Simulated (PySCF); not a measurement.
29Si chemical shifts

- geometry: GFN2-xTB
- shieldings: GIAO PBE0/pcSseg-1
- run in PySCF 2.14.0 with density-fitted response routines
- non-relativistic Hamiltonian, averaged over atoms made equivalent by symmetry, fast rotation or ring inversion, isolated molecule, one conformer

Shieldings were converted by a linear fit to measured shifts: 29Si: δ = 279.94 − 0.822σ (rms 8.9 ppm, 72 shifts, 25.8 ppm with the 6 outliers that the fit left out vs TMS, solution or neat liquid). A few per cent of atoms miss by over 2 rms, more outside the fitted compound classes.

(1) Give the 29Si shifts of `N#C[Si@@H]1C=CCCS1`, `CN(C)[Si@H](O)OCC=O`, `C=C[SiH2]c1ccsn1`, `CO[C@@H]1CO[Si@](C)(N)O1`, `C=CC(=C)[Si@H](P)C(C)=O`, `C#C[C@]1(F)[SiH2][Si@H](F)[SiH2]1`, `C[C@@H](CC(=O)O)O[SiH2]N`, `CO[SiH](OC)N(C)C=O`.

(2) Match the shifts -14.5, -37.6, -49.5, -72.6 ppm to `CN[Si@@H](O)O[C@H](C)C=O`, `[H]/N=C\C#C[C@@H]1CS[SiH2]1`, `S[SiH2]c1ccccn1`, `CC(=C=S)C[SiH2]C#N`.

Results:

(1) 
```tsv
compound	environment	δ (ppm)
N#C[Si@@H]1C=CCCS1	silicon bonded to 2 C, S, H, in a 6-membered ring	-50.9
CN(C)[Si@H](O)OCC=O	silicon bonded to N, 2 O, H	-45.6
C=C[SiH2]c1ccsn1	silicon bonded to 2 C, 2 H	-55.8
CO[C@@H]1CO[Si@](C)(N)O1	silicon bonded to C, N, 2 O, in a 5-membered ring	-9.2
C=CC(=C)[Si@H](P)C(C)=O	silicon bonded to 2 C, P, H	-49.5
[CH:1]#[C:2][C@:3]1([F:4])[SiH2:5][Si@H:6]([F:7])[SiH2:8]1	Si6: silicon bonded to F, 2 Si, H, in a 4-membered ring	34.1
[CH:1]#[C:2][C@:3]1([F:4])[SiH2:5][Si@H:6]([F:7])[SiH2:8]1	Si5/8: silicon bonded to C, Si, 2 H, in a 4-membered ring (×2)	-34.1
C[C@@H](CC(=O)O)O[SiH2]N	silicon bonded to N, O, 2 H	-32.3
CO[SiH](OC)N(C)C=O	silicon bonded to N, 2 O, H	-52.8
```

(2) -14.5: [H]/N=C\C#C[C@@H]1CS[SiH2]1 (silicon bonded to C, S, 2 H, in a 4-membered ring); -37.6: S[SiH2]c1ccccn1 (silicon bonded to C, S, 2 H); -49.5: CN[Si@@H](O)O[C@H](C)C=O (silicon bonded to N, 2 O, H); -72.6: CC(=C=S)C[SiH2]C#N (silicon bonded to 2 C, 2 H).

Cost: 12 timed runs behind this (PBE0/pcSseg-1 NMR shielding; inputs of 14 to 20 atoms) took 31 s to 1.7 min of wall time each (median 57 s), on one thread of Arm Neoverse N1 or Arm Neoverse V1. The hosts were shared with other jobs.
